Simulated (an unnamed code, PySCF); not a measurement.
Compounds of Si with 4 ligands, in which F is traded for OH. Quantity: proton affinity at O, 298 K, in kcal/mol. Geometries: B3LYP-D3(BJ)/def2-TZVP minima from the unnamed code, one conformer each, not searched for the lowest. Frequencies are from the unnamed code or PySCF. Correlated levels leave the core frozen unless marked. Spin-orbit coupling is left out. No relativistic terms. CBS(X,Y): correlation extrapolated as X^-3; Hartree-Fock from the larger set. [CCSD(T)-MP2]/basis is that difference in the basis named. Rows marked 298 K are enthalpies with B3LYP-D3(BJ) harmonic zero-point and thermal terms. The first level has limits of its own.

```tsv
n(OH)	species (SMILES)	RI-MP2/CBS(cc-pV(T+d)Z,cc-pV(Q+d)Z)+[CCSD(T)-MP2]/cc-pV(T+d)Z (unnamed code)	PBE/def2-TZVPD (unnamed code)	wB97M-V/def2-TZVPD (unnamed code)
1	O[Si](F)(F)F, to [OH2+][Si](F)(F)F	155.3	155.1	153.2
2	O[Si](O)(F)F, to O[Si]([OH2+])(F)F	?	?	?
3	O[Si](O)(O)F, to O[Si](O)([OH2+])F	176.3	175.9	174.4
4	O[Si](O)(O)O, to O[Si](O)(O)[OH2+]	186.1	185.6	184.4
```

Fit a straight line through the known rows at each level by least squares, predict the withheld row (n(OH) = 2), and compare with the run.


- The known rows have mean n(OH) = 2.66667 and Σ(n(OH) - mean)² = 4.6667.
- RI-MP2/CBS(cc-pV(T+d)Z,cc-pV(Q+d)Z)+[CCSD(T)-MP2]/cc-pV(T+d)Z: mean 172.567, Σ(n(OH) - mean)(y - mean) = 48.067, slope 10.300 kcal/mol a step; the line gives 172.567 + (10.300)×(2 - 2.66667) = 165.7; the run gives 166.8, +1.1 from the line, whose largest residual on the known rows is 0.3.
- PBE/def2-TZVPD: mean 172.200, Σ(n(OH) - mean)(y - mean) = 47.600, slope 10.200 kcal/mol a step; the line gives 172.200 + (10.200)×(2 - 2.66667) = 165.4; the run gives 166.4, +1.0 from the line, whose largest residual on the known rows is 0.3.
- wB97M-V/def2-TZVPD: mean 170.667, Σ(n(OH) - mean)(y - mean) = 48.667, slope 10.429 kcal/mol a step; the line gives 170.667 + (10.429)×(2 - 2.66667) = 163.7; the run gives 164.8, +1.1 from the line, whose largest residual on the known rows is 0.3.
- PBE minus the first level along the series: -0.2, -0.4, -0.4, -0.5 kcal/mol.
